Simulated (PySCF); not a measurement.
## Level of theory and proton affinities: `Cl[CH2][GeH3]` (CH5ClGe)

Atom numbers as in the mapped SMILES `[Cl:1][CH2:2][GeH3:3]`.

All levels share the PBE0-D3(BJ)/def2-SVP structures and the PBE0-D3(BJ)/def2-SVP thermal terms; only the single-point energies (PySCF) change. Values are proton affinities (298 K, kJ/mol).

| level | Cl1 |
| --- | --- |
| ωB97X-D3(BJ)/def2-TZVPD | 678 |
| ωB97X-D3(BJ)/def2-TZVP | 679 |

The spread: 0 kJ/mol, from 678 to 679.

Caveats: atoms from Ga to Kr are treated without relativity; protonation of a hydridic H, with loss of H₂, was not considered; the best site listed is a halogen, a weak base; protonation of a C–C, C–H or other σ bond isn't listed and may be favoured.

Differences come from unrounded values, so a last digit can differ from that of the printed terms.

---

## `C#C[SiH2][Se][SiH3]` (C2H6SeSi2): proton affinities at several levels

Atom numbers as in the mapped SMILES `[CH:1]#[C:2][SiH2:3][Se:4][SiH3:5]`.

All levels share the PBE0-D3(BJ)/def2-SVP structures and the GFN2-xTB thermal terms; only the single-point energies (PySCF) change. Values are proton affinities (298 K, kJ/mol).

| level | Se4 |
| --- | --- |
| PBE0-D3(BJ)/def2-TZVP | 807 |
| B3LYP/def2-TZVP (grid 4) | 811 |

The spread: 4 kJ/mol, from 807 to 811.

Known limits: atoms from Ga to Kr are treated without relativity; protonation of a hydridic H, with loss of H₂, was not considered.

---

**Level of theory and proton affinities: `CC(=S)S(=O)(=O)O` (C2H4O3S2)**

Numbering: `[CH3:1][C:2](=[S:3])[S:4](=[O:5])(=[O:6])[OH:7]`

All levels share the GFN2-xTB structures and the GFN2-xTB thermal terms; only the single-point energies (PySCF) change. Values are proton affinities (298 K, kJ/mol).

| level | S3 | O5 |
| --- | --- | --- |
| M06-2X/6-31G* | 742 | 761 |
| M06-2X/def2-TZVP | 760 | 749 |

The widest spread is that of S3: 18 kJ/mol, from 742 to 760.

Note: the order of S3 and O5 is undecided: the gaps lie inside the method's error (some 20 kJ/mol, one structure a species); O7 is not listed: the run failed or kept an imaginary mode, or the ion rearranged or equalled another; a site not listed may be the best one.

Run times: 6 timed runs behind this (inputs of 8 to 11 atoms) took 26 s to 6 min of wall time each (median 4.8 min), on one thread of various Arm Neoverse and Intel Xeon processors. The hosts were shared with other jobs.
